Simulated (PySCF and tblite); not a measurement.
Values are calculated unless marked as measured or tabulated.
Stationary points of C₇H₉N at GFN2-xTB, in Å:

Structure A

```
 1 C     3.476    0.336   -0.444
 2 C     2.301    0.148   -0.283
 3 C     0.912   -0.031   -0.084
 4 C     0.288   -1.151   -0.452
 5 C    -1.179   -1.363   -0.257
 6 N    -1.739   -0.372    0.642
 7 C    -1.327    0.971    0.285
 8 C     0.168    1.103    0.569
 9 H     4.505    0.483   -0.588
10 H     0.827   -1.954   -0.934
11 H    -1.352   -2.354    0.176
12 H    -1.660   -1.354   -1.257
13 H    -2.750   -0.450    0.661
14 H    -1.516    1.200   -0.780
15 H    -1.889    1.684    0.893
16 H     0.546    2.060    0.204
17 H     0.338    1.062    1.648
```

Structure B

```
 1 C     3.459    0.348   -0.440
 2 C     2.284    0.154   -0.285
 3 C     0.896   -0.032   -0.082
 4 C     0.277   -1.146   -0.479
 5 C    -1.191   -1.382   -0.298
 6 N    -1.820   -0.314    0.414
 7 C    -1.329    1.012    0.208
 8 C     0.155    1.088    0.599
 9 H     4.487    0.502   -0.583
10 H     0.824   -1.929   -0.985
11 H    -1.342   -2.323    0.243
12 H    -1.633   -1.521   -1.308
13 H    -2.569   -0.498    1.047
14 H    -1.423    1.296   -0.854
15 H    -1.917    1.714    0.801
16 H     0.585    2.051    0.316
17 H     0.256    0.980    1.683
```

Structure C

```
 1 C     3.449    0.289   -0.287
 2 C     2.262    0.122   -0.211
 3 C     0.860   -0.034   -0.104
 4 C     0.245   -1.149   -0.503
 5 C    -1.240   -1.334   -0.386
 6 N    -1.897   -0.353    0.462
 7 C    -1.397    0.981    0.192
 8 C     0.100    1.123    0.496
 9 H     4.487    0.421   -0.361
10 H     0.804   -1.960   -0.948
11 H    -1.465   -2.334   -0.005
12 H    -1.687   -1.261   -1.388
13 H    -1.725   -0.580    1.438
14 H    -1.577    1.189   -0.867
15 H    -1.975    1.694    0.786
16 H     0.485    2.064    0.097
17 H     0.265    1.135    1.579
```

The path came from a restrained scan, a climbing-image band and a saddle search at GFN2-xTB; energies are B3LYP/pcSseg-1 + D3(BJ), IEF-PCM dimethylsulfoxide//GFN2-xTB, thermal terms GFN2-xTB.

Task: Which structure is a saddle point, and along which motion?

Result: B: one imaginary mode (653i cm⁻¹ at GFN2-xTB, mostly on H13, N6), along the pyramidal inversion at N6.

Task: Give their symmetry and energies above the lowest.

Result: A C1, 0.3 kcal/mol; B C1, 5.9 kcal/mol; C C1, 0.0 kcal/mol.

The calculation behind this (17 atoms in its input) took 3.6 min of wall time on one thread of AMD EPYC, with a peak memory of 1 GiB. The host was shared with other jobs.
